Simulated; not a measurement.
Gas-phase electronic energies from the program, PBE0-D4/def2-TZVP geometries. CCSD(T)/CBS is the MP2 limit (def2-TZVPP, def2-QZVPP) plus CCSD(T) − MP2 in def2-TZVPP, frozen cores. Functionals use def2-TZVPP. B3LYP here is the variant with VWN-RPA as its local correlation; programs differ in this. One conformer a species, not always the lowest.

Reaction (ligand exchange at the Si–O bond): `FCO[SiH3]` + `O[SiH](S)Cl` → `[SiH3]O[SiH](S)Cl` + `OCF`

`FCO[SiH3]`:

```xyz
9

F    -1.967   -0.160    0.077
C    -0.902   -0.495    0.885
O     0.142    0.370    0.687
Si    0.958    0.524   -0.749
H    -1.234   -0.411    1.922
H    -0.631   -1.528    0.633
H     1.150   -0.826   -1.346
H     2.260    1.138   -0.404
H     0.224    1.388   -1.705
```

`O[SiH](S)Cl`:

```xyz
7

O     0.240   -1.668    0.027
Si   -0.181   -0.134    0.372
S    -0.651    0.861   -1.447
Cl    1.325    0.900    1.310
H     0.934   -1.811   -0.620
H    -1.304   -0.227    1.318
H    -0.363    2.079   -0.961
```

`[SiH3]O[SiH](S)Cl`:

Cartesian coordinates in Å:
```
Si 0.397 1.279 -1.142
O -0.500 0.670 0.095
Si -0.631 -0.539 1.160
S -0.880 -2.437 0.246
Cl 1.059 -0.542 2.324
H 1.413 2.213 -0.600
H -0.518 1.997 -2.058
H 1.075 0.172 -1.866
H -1.812 -0.306 2.007
H 0.398 -2.506 -0.167
```

`OCF`:

Z-matrix (Å, degrees):
```
C
F 1 1.381
O 1 1.370 2 111.1
H 1 1.091 2 107.8 3 -117.4
H 1 1.096 2 106.3 3 123.2
H 3 0.962 1 109.3 2 70.7
```

| level | ΔE (kcal/mol) | difference from CCSD(T)/CBS |
| --- | --- | --- |
| r2SCAN-D4 | -4.6 | 0.6 |
| B3LYP-D4 | -5.6 | -0.4 |
| ωB97X-V | -4.9 | 0.3 |
| ωB97M-V | -4.8 | 0.4 |
| B2PLYP | -4.7 | 0.5 |
| r2SCAN | -4.4 | 0.8 |
| HF/def2-TZVPP | -5.8 | -0.6 |
| CCSD/def2-TZVPP | -5.3 | -0.1 |
| CCSD(T)/def2-TZVPP | -5.2 | 0.0 |
| MP2/CBS(def2) | -5.2 | 0.0 |
| CCSD(T)/CBS | -5.2 | 0 |

Largest T1 diagnostic among the species: 0.012.

The D4 term adds −1.2 kcal/mol with B3LYP and −0.7 kcal/mol with PBE0; it sums over pairs of atoms, weighted by their polarisabilities, and B3LYP, whose exchange is more repulsive, gets the larger term.

CCSD(T)/CBS has its own doubt, a few kJ/mol and more with outer-core shells, so smaller differences from it don't rank the levels.

Wall times of runs on species here (6 to 10 atoms): PBE0-D4/def2-TZVPP single point (4 runs), 0.9 to 5.5 s each on 2 to 4 threads; r2SCAN-D4/def2-TZVPP single point (4 runs), 1.6 to 7.5 s each on 2 to 4 threads; B97M-V/def2-TZVPP single point (3 runs), 2.7 to 12 s each on 2 threads; wB97M-V/def2-TZVPP single point (4 runs), 3.1 to 18 s each on 2 to 4 threads; PBE0-D4/def2-TZVP relaxation (4 runs), 6.5 s to 4.2 min each on 2 to 4 threads; PBE0-D4/def2-TZVP vibrational analysis (3 runs), 24 s to 2 min each on 2 threads. The processor was Arm Neoverse V1 (where recorded). Some hosts were shared, and the program was a development build.
